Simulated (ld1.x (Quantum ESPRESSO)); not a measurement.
Cm (Z = 96): PAW pseudisation with PBE, scalar-relativistic reference atom.

Input for ld1.x (Quantum ESPRESSO) 7.5:

```
&input
   title='Cm', zed=96., rel=1, dft='PBE', iswitch=3,
   config='[Rn] 5f7 6d1 7s2 7p0',
   nld=4, rlderiv=4.85, eminld=-6.0, emaxld=5.0, deld=0.02
 /
 &inputp
   pseudotype=3, lpaw=.true., tm=.true., lloc=-2, rcloc=4.25,
   nlcc=.true., rcore=1.15,
   which_augfun='BESSEL', rmatch_augfun=1.45,
   file_pseudopw='Cm.UPF', file_wfcaegen='ae.wfc', file_wfcncgen='nc.wfc', file_beta='beta', file_chi='chi', file_wfcusgen='us.wfc'
 /
8
6S  1  0   2.00   0.00  1.90  2.20  0.0
7S  2  0   2.00   0.00  1.90  2.20  0.0
6P  2  1   6.00   0.00  2.50  2.70  0.0
7P  3  1   0.00   0.00  2.50  2.70  0.0
6D  3  2   1.00   0.00  4.05  4.45  0.0
6D  3  2   0.00   0.30  4.05  4.45  0.0
5F  4  3   7.00   0.00  1.30  1.60  0.0
5F  4  3   0.00   2.95  1.30  1.60  0.0
 &test
   configts(1)='5f7 6s2 6p6 6d1 7s2 7p0'
 /
```

Command:

```bash
ld1.x < Cm.in > Cm.out
```

Resulting log (shortened: banner, matrices, multipoles, cross overlaps and the repeated all-electron block are left out):

```
Program LD1 v.7.5
     --------------------------- All-electron run ----------------------------

     Cm
     scalar relativistic calculation

     atomic number is 96.00
     dft =PBE   lsd =0 sic =0 latt =0  beta=0.20 tr2=1.0E-14
     Exchange-correlation= PBE
                           (   1   4   3   4   0   0   0)
     mesh =1295 r(mesh) = 100.54967 a.u. xmin = -7.00 dx = 0.01250
     1 Ry =  13.60569312 eV, c = 137.03599908

     n l     nl                  e(Ry)          e(Ha)          e(eV)
     1 0     1S 1( 2.00)     -9480.2851     -4740.1425   -128985.8495
     2 0     2S 1( 2.00)     -1802.1916      -901.0958    -24520.0662
     2 1     2P 1( 6.00)     -1471.7735      -735.8868    -20024.4991
     3 0     3S 1( 2.00)      -461.4382      -230.7191     -6278.1860
     3 1     3P 1( 6.00)      -370.7350      -185.3675     -5044.1065
     4 0     4S 1( 2.00)      -120.7101       -60.3550     -1642.3446
     4 1     4P 1( 6.00)       -91.1636       -45.5818     -1240.3438
     3 2     3D 1(10.00)      -297.6655      -148.8328     -4049.9459
     5 0     5S 1( 2.00)       -27.5122       -13.7561      -374.3226
     5 1     5P 1( 6.00)       -18.1903        -9.0951      -247.4914
     4 2     4D 1(10.00)       -63.3729       -31.6865      -862.2323
     6 0     6S 1( 2.00)        -4.1198        -2.0599       -56.0523
     5 2     5D 1(10.00)        -8.8965        -4.4482      -121.0430
     4 3     4F 1(14.00)       -34.5674       -17.2837      -470.3137
     6 1     6P 1( 6.00)        -1.9073        -0.9536       -25.9496
     5 3     5F 1( 7.00)        -0.4998        -0.2499        -6.7995
     6 2     6D 1( 1.00)        -0.1475        -0.0737        -2.0065
     7 0     7S 1( 2.00)        -0.3327        -0.1663        -4.5265
     7 1     7P 1( 0.00)        -0.0818        -0.0409        -1.1125

     final scf error:  4.9E-15 reached in  34 iterations

     Etot =  -62451.317556 Ry,  -31225.658778 Ha, -849693.461798 eV

     Ekin =   75031.873197 Ry,   37515.936599 Ha, 1020860.641167 eV
     Encl = -159527.234796 Ry,  -79763.617398 Ha,-2170478.601395 eV
     Eh   =   23064.046772 Ry,   11532.023386 Ha,  313802.342558 eV
     Exc  =   -1020.002730 Ry,    -510.001365 Ha,  -13877.844128 eV

     normalization and overlap integrals

     s(1S/1S) =  1.000000  <r> =   0.0128  <r2> =    0.0002  r(max) =   0.0075
     s(2S/2S) =  1.000000  <r> =   0.0536  <r2> =    0.0034  r(max) =   0.0450
     s(2P/2P) =  1.000000  <r> =   0.0506  <r2> =    0.0031  r(max) =   0.0392
     s(3S/3S) =  1.000000  <r> =   0.1385  <r2> =    0.0220  r(max) =   0.1285
     s(3P/3P) =  1.000000  <r> =   0.1439  <r2> =    0.0240  r(max) =   0.1318
     s(4S/4S) =  1.000000  <r> =   0.2986  <r2> =    0.1006  r(max) =   0.2860
     s(4P/4P) =  1.000000  <r> =   0.3237  <r2> =    0.1189  r(max) =   0.3082
     s(3D/3D) =  1.000000  <r> =   0.1312  <r2> =    0.0201  r(max) =   0.1079
     s(5S/5S) =  1.000000  <r> =   0.6128  <r2> =    0.4196  r(max) =   0.5831
     s(5P/5P) =  1.000000  <r> =   0.6923  <r2> =    0.5377  r(max) =   0.6526
     s(4D/4D) =  1.000000  <r> =   0.3351  <r2> =    0.1291  r(max) =   0.3082
     s(6S/6S) =  1.000000  <r> =   1.3433  <r2> =    2.0162  r(max) =   1.2345
     s(5D/5D) =  1.000000  <r> =   0.8043  <r2> =    0.7343  r(max) =   0.7303
     s(4F/4F) =  1.000000  <r> =   0.3275  <r2> =    0.1250  r(max) =   0.2653
     s(6P/6P) =  1.000000  <r> =   1.6819  <r2> =    3.1899  r(max) =   1.4891
     s(5F/5F) =  1.000000  <r> =   1.2305  <r2> =    1.8751  r(max) =   0.9145
     s(6D/6D) =  1.000000  <r> =   3.2064  <r2> =   12.6184  r(max) =   2.2494
     s(7S/7S) =  1.000000  <r> =   3.8264  <r2> =   16.6147  r(max) =   3.2322
     s(7P/7P) =  1.000000  <r> =   5.9891  <r2> =   41.5126  r(max) =   4.8218

     ------------------------ End of All-electron run ------------------------

     --------------------- Generating PAW atomic setup --------------------

      Generating local potential from pseudized AE potential:
      Matching radius rcloc =   4.2500
      Enforcing V''(0)=0 (lloc=-2)

      Local pseudo, rcloc= 4.202 Estimated cut-off energy=     1.66 Ry

      Computing core charge for nlcc:

       r > 1.16 : true rho core
       r < 1.16 : rho core = a sin(br)/r    a=  14.38  b=   2.36

      Integrated core pseudo-charge :   8.74
      Wfc-us  6S rcutus= 2.194  Estimated cut-off energy=    11.67 Ry
      Wfc-us  7S rcutus= 2.194  Estimated cut-off energy=    23.41 Ry
      Wfc-us  6P rcutus= 2.680  Estimated cut-off energy=    12.00 Ry
      Wfc-us  7P rcutus= 2.680  Estimated cut-off energy=    22.11 Ry
      Wfc-us  6D rcutus= 4.418  Estimated cut-off energy=     6.00 Ry
      Wfc-us  6D rcutus= 4.418  Estimated cut-off energy=    10.81 Ry
      Wfc-us  5F rcutus= 1.585  Estimated cut-off energy=    63.23 Ry
      Wfc-us  5F rcutus= 1.585  Estimated cut-off energy=   105.62 Ry

     Required augmentation: BESSEL   radius:    1.450000
     Suggested rho cutoff for augmentation:  73.30 Ry

     Estimated PAW energy =-1181.139252 Ryd

     ------------------- End of pseudopotential generation -------------------

     Computing logarithmic derivative in   4.85215
     Computing logarithmic derivative in   4.85215
     Computing the partial wave expansion
     R is outside the sphere for l=    0 j= 0.00
     R is outside the sphere for l=    0 j= 0.00
     R is outside the sphere for l=    1 j= 0.00
     R is outside the sphere for l=    1 j= 0.00
     R is outside the sphere for l=    2 j= 0.00
     R is outside the sphere for l=    2 j= 0.00
     R is outside the sphere for l=    3 j= 0.00
     R is outside the sphere for l=    3 j= 0.00

     ---------------------- Testing the pseudopotential ----------------------

     Cm
     scalar relativistic calculation

     atomic number is 96.00   valence charge is 18.00
     dft = SLA  PW   PBX  PBC   lsd =0 sic =0 latt =0  beta=0.20 tr2=1.0E-14
     mesh =1295 r(mesh) = 100.54967 xmin = -7.00 dx = 0.01250

     n l     nl             e AE (Ry)        e PS (Ry)    De AE-PS (Ry)
     4 3     5F   1( 7.00)       -0.49976       -0.49972       -0.00003
     1 0     6S   1( 2.00)       -4.11977       -4.11974       -0.00003
     2 1     6P   1( 6.00)       -1.90726       -1.90724       -0.00002
     3 2     6D   1( 1.00)       -0.14747       -0.14747       -0.00001
     2 0     7S   1( 2.00)       -0.33269       -0.33269       -0.00000
     3 1     7P   1( 0.00)       -0.08176       -0.08177        0.00000

     eps = 5.6E-15  iter =  6

     Etot =  -62451.317556 Ry,  -31225.658778 Ha, -849693.461798 eV
     Etotps = -1181.139251 Ry,    -590.569626 Ha,  -16070.218190 eV

     Ekin =     391.781347 Ry,     195.890673 Ha,    5330.456777 eV
     Encl =    -726.549552 Ry,    -363.274776 Ha,   -9885.210242 eV
     Ehrt =     173.631772 Ry,      86.815886 Ha,    2362.380605 eV
     Ecxc =   -1020.002818 Ry,    -510.001409 Ha,  -13877.845331 eV
     (Ecc =     -14.843633 Ry,      -7.421816 Ha,    -201.957915 eV)

     ---------------------- End of pseudopotential test ----------------------
```

Generation and configuration tests took about 2.8 s on one core of a shared server CPU.

Transferability test of the new file with ld1.x, input:

```
&input
   title='Cm', zed=96., rel=1, dft='PBE', iswitch=2,
   config='[Rn] 5f7 6d1 7s2 7p0'
 /
 &test
   file_pseudo='Cm.UPF', nconf=8,
   configts(1)='5f7 6s2 6p6 6d1 7s2 7p0',
   configts(2)='5f7 6s2 6p6 6d1 7s1 7p0',
   configts(3)='5f7 6s2 6p6 6d1 7s0 7p0',
   configts(4)='5f7 6s2 6p6 6d0 7s0 7p0',
   configts(5)='5f6 6s2 6p6 6d2 7s2 7p0',
   configts(6)='5f7 6s2 6p6 6d1 7s0 7p2',
   configts(7)='5f8 6s2 6p6 6d0 7s1 7p0',
   configts(8)='5f7 6s2 6p6 6d1 7s1 7p1'
 /
```

```bash
ld1.x < Cm.test.in > Cm.test.out
```

Pseudopotential blocks of its output, shortened (energy terms left out; the distinct warnings before each block abridged to one line each):

```
     ---------------------- Testing the pseudopotential ----------------------

     n l     nl             e AE (Ry)        e PS (Ry)    De AE-PS (Ry)
     4 3     5F   1( 7.00)       -0.49976       -0.49972       -0.00003
     1 0     6S   1( 2.00)       -4.11977       -4.11974       -0.00003
     2 1     6P   1( 6.00)       -1.90726       -1.90724       -0.00002
     3 2     6D   1( 1.00)       -0.14747       -0.14747       -0.00001
     2 0     7S   1( 2.00)       -0.33269       -0.33269       -0.00000
     3 1     7P   1( 0.00)       -0.08176       -0.08177        0.00000

     eps = 5.4E-15  iter =  6

     Etot =  -62451.317564 Ry,  -31225.658782 Ha, -849693.461907 eV
     Etotps = -1181.139251 Ry,    -590.569626 Ha,  -16070.218189 eV

     ---------------------- End of pseudopotential test ----------------------

          BEWARE! Errors in PS-KS equations
     Warning: n=1, l=0 expected 0 nodes, found 1
     Warning: n=2, l=0 expected 1 nodes, found 2
     Warning: n=2, l=1 expected 0 nodes, found 1
     ---------------------- Testing the pseudopotential ----------------------

     n l     nl             e AE (Ry)        e PS (Ry)    De AE-PS (Ry)
     4 3     5F   1( 7.00)       -0.97118       -0.98755        0.01637  !
     1 0     6S   1( 2.00)       -4.59271       -4.59271        0.00000
     2 1     6P   1( 6.00)       -2.37968       -2.37968        0.00000
     3 2     6D   1( 1.00)       -0.57550       -0.58333        0.00784  !
     2 0     7S   1( 1.00)       -0.72665       -0.21960       -0.50704  !
     3 1     7P   1( 0.00)       -0.40269       -0.40269        0.00000

     eps = 6.2E-29  iter =  7

     Etot =  -62450.792676 Ry,  -31225.396338 Ha, -849686.320443 eV
     Etotps = -1018.549650 Ry,    -509.274825 Ha,  -13858.073963 eV
     dEtot_ae =       0.524888 Ry
     dEtot_ps =     162.589602 Ry,   Delta E=    -162.064714 Ry

     ---------------------- End of pseudopotential test ----------------------

          BEWARE! Errors in PS-KS equations
     ---------------------- Testing the pseudopotential ----------------------

     n l     nl             e AE (Ry)        e PS (Ry)    De AE-PS (Ry)
     4 3     5F   1( 7.00)       -1.51824       -1.55151        0.03326  !
     1 0     6S   1( 2.00)       -5.14254       -5.14254        0.00000
     2 1     6P   1( 6.00)       -2.92535       -2.92535        0.00000
     3 2     6D   1( 1.00)       -1.06752       -1.08433        0.01681  !
     2 0     7S   1( 0.00)       -1.16813       -1.16813        0.00000
     3 1     7P   1( 0.00)       -0.77348       -0.77348        0.00000

     eps = 1.4E-22  iter =  4

     Etot =  -62449.849555 Ry,  -31224.924777 Ha, -849673.488621 eV
     Etotps = -1027.152420 Ry,    -513.576210 Ha,  -13975.120618 eV
     dEtot_ae =       1.468009 Ry
     dEtot_ps =     153.986831 Ry,   Delta E=    -152.518822 Ry

     ---------------------- End of pseudopotential test ----------------------

          BEWARE! Errors in PS-KS equations
     ---------------------- Testing the pseudopotential ----------------------

     n l     nl             e AE (Ry)        e PS (Ry)    De AE-PS (Ry)
     4 3     5F   1( 7.00)       -2.25652       -2.25652        0.00000
     1 0     6S   1( 2.00)       -5.88739       -5.88739        0.00000
     2 1     6P   1( 6.00)       -3.64947       -3.64947        0.00000
     3 2     6D   1( 0.00)       -1.69873       -1.69873        0.00000
     2 0     7S   1( 0.00)       -1.71064       -1.71064        0.00000
     3 1     7P   1( 0.00)       -1.22140       -1.22140        0.00000

     eps = 1.5E-28  iter =  3

     Etot =  -62448.472429 Ry,  -31224.236214 Ha, -849654.751864 eV
     Etotps = -1036.837617 Ry,    -518.418809 Ha,  -14106.894442 eV
     dEtot_ae =       2.845136 Ry
     dEtot_ps =     144.301634 Ry,   Delta E=    -141.456498 Ry

     ---------------------- End of pseudopotential test ----------------------
```

The test run then stopped with an error in new_paw_hamiltonian: “negative rho”.
